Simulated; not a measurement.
All-electron atom: Te31+ in [Ar] 3d3. All-electron calculation, non-relativistic Kohn-Sham, TPSS, spin-polarised, spherical densities, point nucleus; open shells are filled with parallel spins first (spin-orbit coupling, left out, can overturn this in heavy ions); meta-GGA in the generalised Kohn-Sham scheme; relativity is left out, which matters for an element this heavy. Program: a radial shooting solver on a logarithmic mesh with Libxc functionals.

Unscreened Slater integrals over Kohn-Sham orbitals (cm^-1). They are taken over the spin-up orbitals. Empty in this configuration: 4s.

| integral | value |
|---|---|
| F0(3d,3d) | 752710 |
| F2(3d,3d) | 387800 |
| F4(3d,3d) | 250530 |
| F0(3d,3p) | 694190 |
| F2(3d,3p) | 334250 |
| G1(3d,3p) | 355700 |
| G3(3d,3p) | 238110 |
| F0(3d,3s) | 676150 |
| G2(3d,3s) | 258110 |
| F0(3d,2p) | 956040 |
| F2(3d,2p) | 287240 |
| G1(3d,2p) | 266150 |
| G3(3d,2p) | 153590 |
| F0(3d,4s) | 409400 |
| G2(3d,4s) | 37527 |
| F0(3p,3p) | 659420 |
| F2(3p,3p) | 333390 |
| F0(3p,3s) | 644090 |
| G1(3p,3s) | 415920 |
| F0(3p,2p) | 873320 |
| F2(3p,2p) | 216850 |
| G0(3p,2p) | 84846 |
| G2(3p,2p) | 93433 |
| F0(3p,4s) | 400700 |
| G1(3p,4s) | 41324 |
| F0(3s,3s) | 631560 |
| F0(3s,2p) | 829590 |
| G1(3s,2p) | 82838 |
| F0(3s,4s) | 397250 |
| G0(3s,4s) | 31081 |
| F0(2p,2p) | 1874700 |
| F2(2p,2p) | 895990 |
| F0(2p,4s) | 457010 |
| G1(2p,4s) | 24419 |
| F0(4s,4s) | 325020 |

Derived for the open shells (J is the average intra-shell exchange parameter used in DFT+U). 3d: Racah B = F2/49 - 5 F4/441 = 5074 cm^-1, C = 35 F4/441 = 19880 cm^-1, C/B = 3.92, F4/F2 = 0.646, J = (F2 + F4)/14 = 45600 cm^-1.

Cost: the run behind this took 0.13 s of wall time on one thread (processor not recorded).
